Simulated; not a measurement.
cadmium atom (Cd), singlet (core potentials on Cd); PBE0/def2-SVP.

Starting point, a job that works:

Here is a job for the program.
Input:
```yaml
crystal:
  periodic: [false, false, false]
  atoms:
    - {symbol: Cd, position_ang: [0.00000000, 0.00000000, 0.00000000]}
basis:
  gaussian:
    orbitals: def2-SVP
hamiltonian:
  xc: pbe0
```

It converges to -167.73406 Eh.

Edit:
Input:
```diff
   gaussian:
-    orbitals: def2-SVP
+    orbitals_basis: def2-SVP
 hamiltonian:
```

### Question
What happens when this is run?

### Answer
A key is misspelt. The program stops before any SCF cycle: `Error: YAML parse error: error: line 7 column 5: unknown field 'orbitals_basis', expected one of orbitals, fitting, final_grid, nuclear_model, ghost_atoms, point_charges, symmetry_tolerance_ang, pivot_positions_ang, initial_orbitals, maximum_overlap, occupatio`.

Edit:
Input:
```diff
   atoms:
-    - {symbol: Cd, position_ang: [0.00000000, 0.00000000, 0.00000000]}
+    - {symbol: Cd, position: [0.00000000, 0.00000000, 0.00000000]}
 basis:
```

### Question
Predict the outcome of the edited job.

### Answer
position was typed without its unit. The program stops before any SCF cycle: `Error: invalid value for 'crystal.atoms': an atom of a molecule in open space has symbol and position_ang alone`.

Edit:
```diff
   xc: pbe0
+kpoints:
+  mp_grid: {grid: [1, 1, 1]}
```

### Question
Predict the outcome of the edited job.

### Answer
A plane-wave key was typed in a Gaussian-basis run. The program stops before any SCF cycle: `Error: invalid value for 'basis.gaussian': such a run doesn't read kpoints; remove what it names`.

Edit:
```diff
   xc: pbe0
+magnetization: {spin_polarized: true, initial_magnetization: 2}
```

### Question
What happens when this is run?

### Answer
2 unpaired electrons were typed, another state of the same parity. The run ends without an error, but with the wrong result: -167.59369 Eh against -167.73406 Eh for the correct input (88.1 kcal/mol). Signs: <S^2> 2.00 in place of 0.00.
